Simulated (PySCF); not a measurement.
Job file and geometry (Å, from GFN2-xTB) of an NMR shielding run on `InChI=1S/C5H12BFO/c1-5(3-4-7)6-8-2/h5-6H,3-4H2,1-2H3/t5-/m0/s1`, GIAO PBE0/pcSseg-1 NMR shielding, non-relativistic, gas phase in PySCF 2.14.0, density-fitted response routines; density fitting, a coarse starting grid and PySCF grid level 2 are the driver's defaults:

```
$ OMP_NUM_THREADS=1 python probes_run.py task.json out

{"job": {"kind": "nmr", "xc": "PBE0", "basis": "pcSseg-1"}, "charge": 0, "multiplicity": 1}
C      2.899121    -1.177808     0.114095
O      1.702106    -0.508196     0.422650
B      0.879262     0.035677    -0.461859
C     -0.428084     0.763643     0.113520
C     -0.446716     2.246098    -0.281033
C     -1.715419     0.091496    -0.386131
C     -1.792015    -1.354235     0.075411
F     -2.965738    -1.937097    -0.348286
H      3.734025    -0.621571     0.545725
H      2.866725    -2.171906     0.564844
H      3.045167    -1.270083    -0.965428
H      1.096969    -0.003724    -1.624903
H     -0.430146     0.710848     1.207146
H     -1.322981     2.743484     0.131189
H      0.441763     2.748570     0.093618
H     -0.468578     2.351933    -1.363223
H     -1.749982     0.118240    -1.476979
H     -2.590822     0.626374    -0.009010
H     -1.784476    -1.428652     1.167488
H     -0.975328    -1.952411    -0.341265
```

**Question.** What does the program print?

**Answer.** 
```
coarse grid: 16128 points
cycle   1  E = -397.0443605300  dE =  7.402e-01  |g| = 7.152e-01  |ddm| = 3.663e+00
cycle   2  E = -396.9541026222  dE =  9.026e-02  |g| = 1.031e+00  |ddm| = 1.382e+00
cycle   3  E = -397.1386577225  dE = -1.846e-01  |g| = 1.197e-01  |ddm| = 8.815e-01
cycle   4  E = -397.1411885375  dE = -2.531e-03  |g| = 4.576e-02  |ddm| = 1.135e-01
cycle   5  E = -397.1415928203  dE = -4.043e-04  |g| = 9.107e-03  |ddm| = 3.710e-02
cycle   6  E = -397.1416074631  dE = -1.464e-05  |g| = 3.336e-03  |ddm| = 8.922e-03
cycle   7  E = -397.1416096206  dE = -2.157e-06  |g| = 7.131e-04  |ddm| = 2.776e-03
final grid: 154528 points
cycle   8  E = -397.2053267347  dE = -4.953e-05  |g| = 1.267e-02  |ddm| = 2.964e-02
cycle   9  E = -397.2052962586  dE =  3.048e-05  |g| = 1.818e-02  |ddm| = 2.118e-02
cycle  10  E = -397.2053608363  dE = -6.458e-05  |g| = 1.974e-03  |ddm| = 1.267e-02
cycle  11  E = -397.2053616321  dE = -7.958e-07  |g| = 2.615e-04  |ddm| = 1.751e-03
cycle  12  E = -397.2053616418  dE = -9.736e-09  |g| = 1.403e-04  |ddm| = 2.884e-04
cycle  13  E = -397.2053616449  dE = -3.030e-09  |g| = 2.839e-05  |ddm| = 9.918e-05
cycle  14  E = -397.2053616450  dE = -1.376e-10  |g| = 7.800e-06  |ddm| = 2.993e-05
converged SCF energy = -397.2053616450

GIAO shielding tensors (ppm)
atom      isotropic    diamagn.    paramagn.     s11        s22        s33       span
  0 C      124.036     241.566    -117.531     88.964     99.816    183.328     94.364
  1 O      146.414     398.140    -251.726    -60.161    151.003    348.400    408.561
  2 B       51.248     196.851    -145.603     15.718     51.542     86.484     70.766
  3 C      160.526     252.853     -92.327    154.520    159.970    167.089     12.570
  4 C      169.433     247.089     -77.656    158.134    163.058    187.108     28.974
  5 C      147.079     250.119    -103.039    121.447    147.437    172.354     50.907
  6 C       99.358     246.422    -147.064     57.553     80.858    159.662    102.110
  7 F      409.864     468.036     -58.172    383.124    395.811    450.658     67.533
  8 H       27.443      27.037       0.406     23.731     25.325     33.273      9.542
  9 H       27.422      27.723      -0.300     23.736     25.477     33.054      9.317
 10 H       27.728      27.963      -0.235     25.143     26.013     32.029      6.885
 11 H       26.622      33.305      -6.683     24.160     26.710     28.996      4.836
 12 H       30.968      35.741      -4.773     28.199     29.768     34.936      6.737
 13 H       30.574      30.056       0.518     26.412     28.294     37.017     10.605
 14 H       30.772      30.431       0.341     25.837     28.683     37.797     11.960
 15 H       30.735      30.684       0.051     26.927     28.788     36.490      9.562
 16 H       29.864      32.402      -2.538     26.863     29.418     33.312      6.450
 17 H       29.947      31.652      -1.706     26.109     29.371     34.360      8.250
 18 H       27.167      30.813      -3.645     22.486     28.999     30.017      7.531
 19 H       27.432      31.294      -3.862     22.206     28.621     31.468      9.262
```

Size and cost of the density-fitted run: 196 basis functions, 58 s wall time on 1 thread of an Arm Neoverse N1, shared host; peak memory 0.86 GiB.
